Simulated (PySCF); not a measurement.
Species: Cu(py)(CN), C₆H₅CuN₂ (singlet state).
Structure used (PBE0-D3(BJ)/def2-SVP), in Å, numbered top down from 1:
```
atom  x, y, z in Å
Cu1    0.0307   -0.0080   -2.4142
N2     0.0021    0.0009   -0.4862
C3     0.8470    0.7793    0.2065
C4     0.8596    0.8124    1.5951
C5    -0.0373    0.0084    2.2938
C6    -0.9142   -0.7995    1.5743
C7    -0.8623   -0.7739    0.1865
H8     1.5346    1.3947   -0.3786
H9     1.5658    1.4621    2.1146
H10   -0.0526    0.0112    3.3861
H11   -1.6348   -1.4466    2.0772
H12   -1.5328   -1.3927   -0.4146
C13    0.0690   -0.0328   -4.2666
N14    0.1058   -0.0594   -5.4307
```

The calculation used PySCF, TDDFT CAM-B3LYP/def2-SVPD, vertical, gas phase, core orbitals frozen in the response.

Kohn–Sham orbitals with the atoms that hold most of them (Löwdin shares over 4%, at most four atoms; ? is withheld):

```json
{"orbital": "HOMO-3", "ε (eV)": "-9.59", "atoms": "Cu1 98%"}
{"orbital": "HOMO-2", "ε (eV)": "-8.84", "atoms": "N14 39%, Cu1 32%, C13 28%"}
{"orbital": "HOMO-1", "ε (eV)": "-8.76", "atoms": "?"}
{"orbital": "HOMO", "ε (eV)": "-8.48", "atoms": "?"}
{"orbital": "LUMO", "ε (eV)": "-1.44", "atoms": "C5 24%, N2 21%, C3 12%, C7 12%"}
{"orbital": "LUMO+1", "ε (eV)": "-0.79", "atoms": "C6 19%, C4 19%, C7 18%, C3 18%"}
{"orbital": "LUMO+2", "ε (eV)": "0.37", "atoms": "Cu1 30%, C4 10%, C6 10%, C5 10%"}
```

Give the leading atoms of the HOMO.

Cu1 (bonded to C and N) 72%; C13 (bonded to Cu and N) 15%; N14 (bonded to C) 6%.

Give the leading atoms of the HOMO-1.

N14 (bonded to C) 36%; Cu1 (bonded to C and N) 36%; C13 (bonded to Cu and N) 25%.

The HOMO–LUMO gap is 7.05 eV. Where does the response calculation put the lowest singlet, and from which orbitals?

S1 is at 4.16 eV (f = 0.0035), 2.88 eV below the gap, made of HOMO→LUMO (93%). Without the coupling terms of the response equations the lowest excitation would equal the gap.

Give energy, strength and leading configuration of S1, S2, S3 and S4, and follow the Löwdin shares of the leading atoms from the occupied to the empty orbital.

- S1 (4.16 eV, f 0.0035), HOMO→LUMO (93%): Cu1 72% → at most 13%, C13 15% → at most 13%, C5 at most 4% → 24%, N2 at most 4% → 21%; the Löwdin share of copper is 72% in HOMO and at most 13% in LUMO (metal-to-ligand charge transfer by this measure)
- S2 (4.91 eV, f 0.114), HOMO-1→LUMO (77%): N14 36% → at most 13%, Cu1 36% → at most 13%, C5 at most 4% → 24%, N2 at most 4% → 21%; the Löwdin share of copper is 36% in HOMO-1 and at most 13% in LUMO
- S3 (4.91 eV, f 0.0000), HOMO-2→LUMO (76%): N14 39% → at most 13%, Cu1 32% → at most 13%, C5 at most 2% → 24%, N2 at most 2% → 21%; the Löwdin share of copper is 32% in HOMO-2 and at most 13% in LUMO
- S4 (5.06 eV, f 0.0000), HOMO→LUMO+1 (93%): Cu1 72% → at most 18%, C13 15% → at most 18%, C6 at most 4% → 19%, C4 at most 4% → 19%; the Löwdin share of copper is 72% in HOMO and at most 18% in LUMO+1

Orbitals of the list HOMO-3 to LUMO+2 that lie within 0.01 eV of each other are written together with a slash and their weights summed (≥ marks a lower bound); for degenerate orbitals outside that list single weights are arbitrary.

The run took 4.1 min wall (grids of density and orbitals included) on Intel Xeon at 2.50 GHz, one thread, shared host with 64 logical CPUs at a one-minute load of 60, and the process peaked at 1.3 GiB of memory.
